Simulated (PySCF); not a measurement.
(Me2Al-mu-OEt)2, C₈H₂₂Al₂O₂.
Cartesian coordinates in Å at the PBE0-D3(BJ)/def2-SVP level; atoms count from 1:
```xyz
34
C8H22Al2O2 angstrom
Al    -0.6345    1.2756   -0.2924
C     -0.5298    2.0086   -2.1078
C     -1.5832    2.2113    1.1458
O      0.9981    0.5909    0.3054
C      2.1890    1.2582    0.6730
C      3.1382    1.3909   -0.4975
Al     0.6083   -1.2355    0.2844
C      0.5172   -1.9449    2.1106
C      1.5390   -2.1999   -1.1467
O     -1.0234   -0.5528   -0.3211
C     -2.2125   -1.2200   -0.6925
C     -3.0827   -1.5213    0.5079
H     -0.0579    3.0065   -2.1221
H      0.0530    1.3587   -2.7812
H     -1.5285    2.1364   -2.5604
H     -1.1802    3.2224    1.3280
H     -1.5302    1.6608    2.0999
H     -2.6520    2.3467    0.9041
H      1.9257    2.2519    1.0750
H      2.6633    0.7025    1.5005
H      2.6698    1.9573   -1.3166
H      3.4199    0.4011   -0.8875
H      4.0569    1.9161   -0.1946
H      0.1461   -2.9839    2.1380
H     -0.1441   -1.3414    2.7547
H      1.5105   -1.9596    2.5918
H      1.0740   -3.1794   -1.3537
H      1.5414   -1.6333   -2.0928
H      2.5911   -2.4099   -0.8867
H     -1.9449   -2.1492   -1.2251
H     -2.7565   -0.5907   -1.4182
H     -4.0008   -2.0435    0.1980
H     -2.5489   -2.1592    1.2284
H     -3.3691   -0.5927    1.0244
```

Computed with PBE0-D3(BJ)/def2-SVP geometry optimisation, gas phase in PySCF 2.14.0.

Take the most abundant isotopes and a rigid rotor. The values belong to one conformer.

Task: Give the principal moments of inertia and the rotational constants in cm⁻¹.

Result: Ia = 689.82, Ib = 825.46, Ic = 1088.12 u·Å²; 505379 MHz·u·Å²/I gives 732.6, 612.2 and 464.5 MHz, that is A = 0.02444, B = 0.02042, C = 0.01549 cm⁻¹.

Task: What kind of rotor is it?

Result: An asymmetric top: κ = (2 × 612.2 − 732.6 − 464.5)/(732.6 − 464.5) = 0.10.

Task: Is it planar, by Δ = Ic − Ia − Ib?

Result: Not planar: Δ = Ic − Ia − Ib = -427.16 u·Å². For a rigid frame Δ = −2 Σ m c², so Σ m c² = 213.58 u·Å² lies off the ab plane: 61.13 from hydrogen and 152.44 from heavier atoms. The atom farthest from that plane is 2.44 Å away.

Task: Give the other two planar moments, Paa and Pbb, and the rms extents of the mass along the axes.

Result: Paa = Σ m a² = (Ib + Ic − Ia)/2 = 611.88 and Pbb = Σ m b² = (Ia + Ic − Ib)/2 = 476.24 u·Å². With the mass M = 204.13 u, the rms extents √(P/M) along a, b and c are 1.73, 1.53, 1.02 Å.

The dipole components are |μa| = 0.01 D, |μb| = 0.00 D, |μc| = 0.02 D.

No frequency check. These are rigid-rotor constants of the computed structure; measured ground-state constants (B0) also hold zero-point vibration. A rigid rotor knows nothing of internal rotation, which can split or shift real lines. Quadrupole hyperfine structure (27Al) is left out.

On an Intel Xeon 6975P-C with 2 threads, shared host with 192 logical CPUs at a one-minute load of 26, this took 2.6 min wall, 6.0 min CPU and 2.4 GiB of memory at its peak. This is the geometry optimisation.
